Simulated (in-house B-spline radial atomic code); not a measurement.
Successive ionisation energies of copernicium; each step leads to the configuration of the next row (after the last: [Ar] 3d10 4s2 4p3). NIST's values go from ground level to ground level; the uncertainty of those that are theory runs from under 0.1 % in few-electron ions to several per cent in heavy many-electron ones. Computed with a B-spline radial code for spherical atoms: non-relativistic Hartree-Fock, average of the configuration, point nuclei.

For ions that NIST doesn't list, the configuration is carried over from the isoelectronic series.

This level leaves out relativity, spin-orbit splitting included, which matters for heavy ions.

```tsv
ion	configuration	ionisation energy (eV)	highest orbital	largest mean radius (bohr)
Cn62+	[Kr] 4d10 4f4	4067.8	4f	0.26693
Cn63+	[Kr] 4d10 4f3	4169.9	4f	0.26594
Cn64+	[Kr] 4d10 4f2	4272.9	4f	0.26495
Cn65+	[Kr] 4d10 4f1	4376.8	4f	0.26397
Cn66+	[Kr] 4d10	4859.2	4d	0.26299
Cn67+	[Kr] 4d9	4952.6	4d	0.26219
Cn68+	[Kr] 4d8	5046.6	4d	0.2614
Cn69+	[Kr] 4d7	5141.2	4d	0.26061
Cn70+	[Kr] 4d6	5236.4	4d	0.25982
Cn71+	[Kr] 4d5	5332.2	4d	0.25904
Cn72+	[Kr] 4d4	?	?	?
Cn73+	[Kr] 4d3	5525.5	4d	0.25749
Cn74+	[Kr] 4d2	?	?	?
Cn75+	[Kr] 4d1	5721.1	4d	0.25595
Cn76+	[Ar] 3d10 4s2 4p6	6091.8	4p	0.25519
Cn77+	[Ar] 3d10 4s2 4p5	?	?	?
Cn78+	[Ar] 3d10 4s2 4p4	6277.0	4p	0.25392
```

(1) Fill in the row of Cn72+.

(2) Fill in the row of Cn74+.

(3) Fill in the row of Cn77+.

Results:

(1) ionisation energy (eV): 5428.5; highest orbital: 4d; largest mean radius (bohr): 0.25826.

(2) ionisation energy (eV): 5623.0; highest orbital: 4d; largest mean radius (bohr): 0.25672.

(3) ionisation energy (eV): 6184.2; highest orbital: 4p; largest mean radius (bohr): 0.25455.

Cost: 18 timed runs behind this needed 0.04 to 0.18 s of wall time each (median 0.07 s), on one thread (processor not recorded).
